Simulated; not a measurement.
Q: The table gives one normalised radial function P(r) = r R(r) (large component) of Lr in [Rn] 5f14 6d1 7s2 (r in bohr). Method: Dirac Kohn-Sham, PBE, spin-unpolarised, spherical densities, finite nucleus; open shells are shared between the two j in proportion to 2j + 1; Fermi nuclear charge, rms radius 5.95 fm (estimated from 0.836 A^(1/3) + 0.57 fm); computed with a radial shooting solver on a logarithmic mesh with Libxc functionals.

r	P
0.0005732	0.0213
0.0007958	0.0257
0.001096	0.0306
0.001521	0.0358
0.002095	0.0406
0.002908	0.0444
0.004005	0.0456
0.00556	0.0422
0.007656	0.0319
0.01063	0.0122
0.01464	-0.0157
0.02032	-0.0470
0.02798	-0.0658
0.03884	-0.0518
0.05349	0.0044
0.07426	0.0756
0.1023	0.0831
0.142	-0.0192
0.1955	-0.1233
0.2714	-0.0480
0.3737	0.1427
0.5188	0.1262
0.7145	-0.1431
0.9918	-0.2751
1.366	-0.0382
1.896	0.3614
2.611	0.5921
3.625	0.5529
4.992	0.3391
6.929	0.1312
9.543	0.0308
13.25	0.0035

Which n and l does it have? It may be an empty orbital.

A: n = 7, l = 0: the number of nodes gives n - l - 1 = 6, the rise at small r points to l (this Dirac orbital starts outside the nucleus as r^gamma with gamma = sqrt((l + 1)^2 - (Z/c)^2) = 0.66; the j = 1/2 orbital of l + 1 starts with the same power, but with a smaller coefficient, and then steepens), and the extent must fit the shell. The curve is that of 7s1/2. 7s1/2: eigenvalue -5.181 eV, 6 radial nodes at r = 0.0123, 0.0525, 0.136, 0.294, 0.611, 1.41 bohr, <r> = 3.48 bohr, 90 % of the charge inside 5.16 bohr.

Cost: the run behind this took 0.28 s of wall time on one thread (processor not recorded).
